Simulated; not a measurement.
Task: The mean radii <r> (bohr) of the occupied orbitals of an atom or ion are listed with their occupations. Calculated with a radial shooting solver on a logarithmic mesh with Libxc functionals: Dirac Kohn-Sham, LDA (Slater exchange, VWN5 correlation), spin-unpolarised, spherical densities, point nucleus.

orbital  occ.      <r>
1s1/2       2  0.01279
2s1/2       2  0.05284
2p1/2       2  0.04255
2p3/2       4  0.05335
3s1/2       2   0.1379
3p1/2       2   0.1292
3p3/2       4   0.1486
3d3/2       4   0.1278
3d5/2       6   0.1334
4s1/2       2   0.2986
4p1/2       2   0.2962
4p3/2       4   0.3340
4d3/2       4   0.3289
4d5/2       6   0.3399
4f5/2       6   0.3251
4f7/2       8   0.3304
5s1/2       2   0.6132
5p1/2       2   0.6347
5p3/2       4   0.7151
5d3/2       4   0.7901
5d5/2       6   0.8180
6s1/2       2    1.343
6p1/2       2    1.489
6p3/2       4    1.721
5f5/2       6    1.192
5f7/2       1    1.225

Name the element and its charge. Open shells, if any, fill j = l - 1/2 first.

Result: Z = 96, curium, charge +3: Cm3+ in [Rn] 5f7. The 1s radius gives Z: for a bare nucleus <r> = (2 gamma + 1)/(2Z) with gamma = sqrt(1 - (Z/c)^2), 0.01264 bohr for Z = 96, and screening makes it slightly larger (0.01279 here). The occupations add up to 93, and the charge is Z minus that.

Run time: the run behind this took 0.31 s (wall time) on one thread (processor not recorded).
